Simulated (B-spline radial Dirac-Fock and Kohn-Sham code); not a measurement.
## Magnetic form factor of the 4d shell of Th⁴⁷⁺

System: the Th⁴⁷⁺ ion, configuration [Kr] 4d7.

Model: Dirac-Fock densities. Program: a radial atomic solver. ⟨j_K⟩ is the integral of the 4d radial density with the spherical Bessel function j_K(4πsr), s = sin θ/λ.

| s (Å⁻¹) | ⟨j0⟩ | ⟨j2⟩ | ⟨j4⟩ |
| --- | --- | --- | --- |
| 0 | 1.0000 | 0.0000 | 0.0000 |
| 0.08 | 0.9944 | 0.0023 | 0.0000 |
| 0.09 | 0.9929 | 0.0029 | 0.0000 |
| 0.11 | 0.9894 | 0.0042 | 0.0000 |
| 0.14 | 0.9828 | 0.0069 | 0.0000 |
| 0.16 | 0.9776 | 0.0089 | 0.0000 |
| 0.2 | 0.9652 | 0.0138 | 0.0001 |
| 0.24 | 0.9502 | 0.0197 | 0.0001 |
| 0.29 | 0.9280 | 0.0284 | 0.0003 |
| 0.35 | 0.8967 | 0.0405 | 0.0006 |
| 0.43 | 0.8478 | 0.0590 | 0.0014 |
| 0.52 | 0.7845 | 0.0823 | 0.0028 |
| 0.62 | 0.7065 | 0.1099 | 0.0054 |
| 0.75 | 0.5979 | 0.1458 | 0.0106 |
| 0.91 | 0.4622 | 0.1854 | 0.0205 |
| 1.1 | 0.3123 | 0.2196 | 0.0368 |
| 1.33 | 0.1648 | 0.2361 | 0.0616 |

Radial moments of the shell: ⟨r²⟩ = 0.1199, ⟨r⁴⟩ = 0.02103, ⟨r⁶⟩ = 0.004849 in powers of bohr.

Values without a named source are computed, but for edge energies of neutral atoms, which are taken from tables.
